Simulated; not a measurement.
Values are calculated unless marked as measured or tabulated.
Xe VII, 48 electrons, occupied as [Kr] 4d10 5s1 5p(1/2: 1, 3/2: 0) (not the ground configuration).

Level of theory: Dirac Kohn-Sham, PBE, spin-unpolarised, spherical densities, finite nucleus; Fermi nuclear charge, rms radius 4.7859 fm (a radial shooting solver on a logarithmic mesh with Libxc functionals).

Energy parts (hartree):
total: -7441.15900
kinetic: 7905.42458
electron-nucleus: -17956.20828
Hartree: 2794.41165
exchange-correlation: -184.78695

Orbitals (lengths in bohr, moments of r in powers of bohr; r(max) is where P^2 peaks; r(90%) holds 90 % of the orbital's charge):
orbital,occ.,eigenvalue (hartree),<1/r>,r(max),<r^4>,r(90%)
1s1/2,2,-1265.052,58.11,0.01715,2.435e-06,0.0480
2s1/2,2,-199.2476,13.59,0.09710,0.0004111,0.177
2p1/2,2,-187.3784,13.57,0.07438,0.0002617,0.158
2p3/2,4,-175.4469,12.47,0.07927,0.0003164,0.166
3s1/2,2,-43.03351,4.860,0.2791,0.01747,0.450
3p1/2,2,-38.09847,4.771,0.2656,0.01657,0.445
3p3/2,4,-35.83133,4.500,0.2764,0.01917,0.462
3d3/2,4,-27.14661,4.356,0.2241,0.01540,0.438
3d5/2,6,-26.66739,4.287,0.2272,0.01612,0.443
4s1/2,2,-10.07147,1.972,0.6609,0.4871,1.03
4p1/2,2,-8.32003,1.865,0.6764,0.5938,1.08
4p3/2,4,-7.86462,1.778,0.7004,0.6841,1.12
4d3/2,4,-5.01961,1.547,0.7408,1.182,1.29
4d5/2,6,-4.94458,1.526,0.7490,1.236,1.31
5s1/2,1,-3.18726,0.8128,1.521,12.44,2.31
5p1/2,1,-2.68257,0.7394,1.649,17.86,2.54
5p3/2,0,-2.59972,0.7147,1.702,19.96,2.61

The highest occupied level is 5p1/2 at -72.996 eV. The electron density at the nucleus is 2.716e+05 e/bohr^3.

The calculation behind this took 0.17 s on one thread (processor not recorded).
